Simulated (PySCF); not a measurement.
## Which orbitals make which state

RuCp(CO)2(OMe), C₈H₈O₃Ru (singlet state).
Cartesian coordinates in Å at the PBE0-D3(BJ)/def2-SVP level; atoms count from 1:
```
atom  x, y, z in Å
Ru1    0.1381    0.2292   -0.1337
C2    -0.5858    0.5512    1.9910
C3     0.5610    1.3834    1.7334
C4     1.6665    0.5367    1.4677
C5     1.2154   -0.8276    1.5555
C6    -0.1638   -0.7974    1.8860
H7    -1.5880    0.8938    2.2411
H8     0.5816    2.4718    1.7646
H9     2.6845    0.8617    1.2578
H10    1.8239   -1.7194    1.4195
H11   -0.8172   -1.6668    1.9409
C12    1.3686    0.0759   -1.5165
O13    2.1927    0.0240   -2.3125
C14   -0.7367    1.6174   -1.0036
O15   -1.2392    2.5344   -1.4747
O16   -1.0756   -1.2002   -0.8441
C17   -1.4464   -1.2201   -2.1676
H18   -2.0071   -0.3141   -2.4926
H19   -2.1173   -2.0850   -2.3393
H20   -0.5927   -1.3346   -2.8735
```

Level of theory: PySCF 2.14.0, density-fitted response routines, TDDFT PBE0/def2-SVPD, vertical, gas phase, core orbitals frozen in the response, def2 core potentials past Kr. Spin–orbit coupling is left out.

Orbital energies (eV): HOMO-3 -7.89, HOMO-2 -7.44, HOMO-1 -7.03, HOMO -5.81, LUMO -1.15, LUMO+1 -0.99, LUMO+2 -0.44.

Q: Among the lowest singlets, which states do these configurations lead, and at what energies: HOMO→LUMO, HOMO→LUMO+1, HOMO-2→LUMO, HOMO-1→LUMO+1, HOMO-2→LUMO+1, HOMO-1→LUMO?

A: 

| state | leading configuration | weight | Δε (eV) | E (eV) | E − Δε (eV) | f | other configurations |
| --- | --- | --- | --- | --- | --- | --- | --- |
| S1 | HOMO→LUMO | 0.97 | 4.66 | 2.87 | -1.80 | 0.0010 | – |
| S2 | HOMO→LUMO+1 | 0.95 | 4.83 | 3.39 | -1.44 | 0.0086 | – |
| S4 | HOMO-2→LUMO | 0.90 | 6.28 | 4.17 | -2.12 | 0.0006 | – |
| S7 | HOMO-2→LUMO+1 | 0.89 | 6.45 | 4.62 | -1.83 | 0.0006 | – |
| S9 | HOMO-1→LUMO+1 | 0.92 | 6.04 | 4.76 | -1.28 | 0.0017 | – |
| S10 | HOMO-1→LUMO | 0.76 | 5.88 | 4.81 | -1.07 | 0.081 | H-4→L (8%) |

E − Δε runs from -2.12 to -1.07 eV. By orbital difference alone the order would be S1, S2, S10, S9, S4, S7. Δε is the difference of the two orbital energies.

H and L stand for HOMO and LUMO. The other states: S3 4.03 eV, f 0.0062, H→L+2 (94%); S5 4.23 eV, f 0.0005, H→L+3 (95%); S6 4.43 eV, f 0.0041, H→L+4 (89%); S8 4.69 eV, f 0.011, H→L+5 (85%).

Q: Pair triplets and singlets of the same leading configuration (75% or more in both) and give the splittings.

A: 

| configuration | triplet | E(T) (eV) | singlet | E(S) (eV) | E(S) − E(T) (eV) |
| --- | --- | --- | --- | --- | --- |
| HOMO→LUMO | T1 | 2.40 | S1 | 2.87 | +0.46 |
| HOMO→LUMO+1 | T2 | 3.04 | S2 | 3.39 | +0.34 |

The 4 triplets are Tamm–Dancoff values, the singlets full response.

Summed over the main configurations (up to three a state, each over 8%) of all 10 singlets, the electron leaves HOMO with weight 5.56, HOMO-2 with weight 1.79, HOMO-1 with weight 1.68 and HOMO-4 with weight 0.08.

Timing: the TDDFT PBE0/def2-SVPD run behind this (20 atoms in its input) took 5.1 min of wall time on one thread of AMD EPYC, with a peak memory of 1.6 GiB. The host was shared with other jobs, which can slow a run.
